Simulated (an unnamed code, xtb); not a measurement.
# Two structures of CH3BLi2

Structure I: a singlet given by its coordinates. Structure II: a singlet given by its coordinates. Both are isolated molecules in the gas phase, relaxed with B3LYP-D4/def2-TZVP.

I (Å):

```xyz
7

C    -0.2682   -1.0957    0.1989
B     0.5330   -0.6628    1.1705
Li   -1.2736    0.7385   -0.4518
Li    0.7964   -0.0422   -1.3345
H    -0.8578   -1.8146   -0.3406
H     1.2378   -0.1328    1.9448
H    -0.2908    1.2153   -1.8168
```

Close contacts (Å): C1–B2 1.33, C1–Li3 2.19, C1–Li4 2.14, B2–Li4 2.59, Li3–Li4 2.38, C1–H5 1.07, B2–H6 1.17, Li3–H7 1.75, Li4–H7 1.73.

II (Å):

```xyz
7

C    -0.4704   -2.2960   -1.4303
B     0.9423   -2.6751   -1.5694
Li   -1.2359   -1.9247   -3.1258
Li    0.3867   -0.8249   -0.6030
H    -1.1864   -3.1382   -1.4600
H     1.4341   -3.7627   -1.7391
H     1.8234   -1.7891   -1.4387
```

Close contacts (Å): C1–B2 1.47, C1–Li3 1.90, C1–Li4 1.89, B2–Li4 2.16, Li3–Li4 3.19, C1–H5 1.11, B2–H6 1.21, B2–H7 1.26, Li3–H5 2.06, Li4–H7 1.92.

Energies in hartree; the thermal terms are from B3LYP-D4/def2-TZVP harmonic frequencies (ideal gas, rigid rotor, one conformer each, 298.15 K, 1 atm) and include the zero-point energy:

```
                               I          II
E, CCSD(T)/def2-TZVPP  −79.600732  −79.599993
    zero-point energy    0.033230    0.038820
         H(298 K) − E    0.039992    0.044923
         G(298 K) − E    0.006460    0.012213
```

Task: Work out ΔE, ΔE₀, ΔH and ΔG for I → II in kJ/mol (1 Eh = 2625.50 kJ/mol) and the equilibrium ratio [II]/[I].

Result: 1. ΔE = −79.599993 − (−79.600732) = +0.000739 Eh = +1.94 kJ/mol.
2. ΔE₀ = ΔE + ΔZPE = +0.000739 + (+0.005590) Eh = +16.62 kJ/mol.
3. ΔH = ΔE + (+0.004931) Eh = +14.89 kJ/mol.
4. ΔG = ΔE + (+0.005753) Eh = +17.04 kJ/mol, so ΔS = (ΔH − ΔG)/T = −7.2 J/(mol K).
5. kT = 0.9442 mEh, so K = [II]/[I] = exp(−ΔG/kT) = exp(−6.88) ≈ 0.001.

Structure I is favoured at this temperature. An error of 4 kJ/mol in ΔG would change K by a factor of 5. Mirror images and further conformers aren't counted.

Other levels gave ΔE = +4.0 (B3LYP-D4/def2-TZVP); +23.4 (HF/def2-TZVPP); −2.6 (MP2/def2-TZVPP) kJ/mol. The correlated steps freeze 2 core orbitals; the last core shell of Li is correlated, in a basis made for valence electrons. Programs: unnamed code.

The unnamed code was a development build.
